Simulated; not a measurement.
`C[SiH]1[SiH2]CS1` → `C1[SiH2][SiH2]S1` + `[CH2]` (triplet) at 500 K and 1 bar (formal loss of a carbene).

Program: an electronic-structure code. Geometries: PBE0-D4/def2-TZVP. ΔE: electronic, gas phase. CCSD(T)/CBS adds triple-zeta CCSD(T) − MP2 to the extrapolated MP2 energy (def2 sets, frozen cores). This one scheme is used for every species. Triplets are unrestricted, without spin–orbit coupling.

| species | CCSD(T)/CBS energy (Eh) | H − E (kJ/mol) | S (J/(mol·K)) |
| --- | --- | --- | --- |
| `C[SiH]1[SiH2]CS1` | -1056.87989 | 296.0 | 443.4 |
| `C1[SiH2][SiH2]S1` | -1017.60152 | 208.9 | 388.5 |
| `[CH2]` (triplet) | -39.09499 | 62.7 | 213.9 |

H − E and S are ideal-gas, rigid-rotor, harmonic terms from PBE0-D4/def2-TZVP, for one conformer and one mirror image of each species, with the whole ground term of open shells counted as degenerate. 1 Eh = 2625.50 kJ/mol, R = 8.31446 J/(mol·K).

Task: By hand: ΔE, ΔH, ΔS and ΔG.

Result: ΔE = (-1017.60152) + (-39.09499) − (-1056.87989) = 0.18338 Eh = 481.5 kJ/mol. Δ(H − E) = 208.9 + 62.7 − 296.0 = -24.4, so ΔH = 457.1 kJ/mol. ΔS = 388.5 + 213.9 − 443.4 = 159.0 J/(mol·K). ΔG = 457.1 − 500 × (159.0)/1000 = 377.6 kJ/mol.

Task: By hand: the equilibrium constant, and the temperature at which ΔG would vanish if ΔH and ΔS stayed fixed.

Result: log₁₀ K = −ΔG/(RT ln 10) = -39.4. ΔG = 0 at ΔH/ΔS = 2875 K, far beyond where these terms or the molecules hold.

The number of gas molecules changes by +1, which sets the sign of ΔS. A doubt of 5 kJ/mol in ΔE shifts log₁₀ K by 0.5 here. Other conformers and mirror images would add mixing entropy, several J/(mol·K) or more a flexible species. A triplet takes part, so the spin changes. These are equilibria of isolated gas molecules and say nothing of rates. Largest T1 diagnostic: 0.013 (customary marks: 0.02 for closed shells, 0.045 for open ones).

Wall times of runs on species here (3 to 13 atoms): PBE0-D4/def2-TZVP relaxation (3 runs), 2.4 to 25 s each; PBE0-D4/def2-TZVP vibrational analysis (3 runs), 1.9 s to 2.7 min each. They ran on 2 to 4 threads of various AMD EPYC and Intel Xeon processors. The hosts were shared, so the times are rough. The program was a development build.
